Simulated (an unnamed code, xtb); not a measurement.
C3H4Cl2OSi: 3 structures ranked

3 gas-phase structures of C3H4Cl2OSi, from a drawn sample of its isomers (lower ones may exist). Each was relaxed with GFN2-xTB; where two conformers were screened, the lower at r2SCAN-D4/def2-SVP is listed:

A. `Cl[SiH2]OC1=C(Cl)C1`, a singlet
B. `CC(=C=O)[SiH](Cl)Cl`, a singlet
C. `C=C1O[Si@@H](Cl)[C@@H]1Cl`, a singlet

Question: Estimate their order in r2SCAN-D4/def2-SVP energy at these geometries, lowest first.

Answer: Calculated order at r2SCAN-D4/def2-SVP: B (0.0), C (34.1), A (73.2) kcal/mol.

Energies above the lowest of each column, in kcal/mol; the last columns are at PBE0-D3(BJ)/def2-SVP geometries:

```csv
structure,GFN2-xTB,HF/STO-3G,r2SCAN-D4/def2-SVP,PBE0-D3(BJ)/def2-SVP,CCSD(T)/def2-SVP + ΔMP2/def2-TZVPP
B,0.0,0.0,0.0,0.0,0.0
C,11.9,20.9,34.1,31.0,26.2
A,28.2,70.6,73.2,69.6,68.3
```

Every level run on B puts it lowest or level with the lowest. Flexible structures stand in one conformer each, not always the lowest. The ΔMP2 step shifts differences by up to 6.3 kcal/mol, which makes them less sure. ΔMP2 is the change of the MP2 energy from the smaller to the larger basis.

Programs: unnamed code, xtb 6.7.1.

Wall times with 11 atoms in the input: unnamed code (15 runs), 0.55 to 46 s each. They ran on 2 threads of Intel Xeon at 2.7 GHz. The hosts were shared, and the unnamed code was a development build.
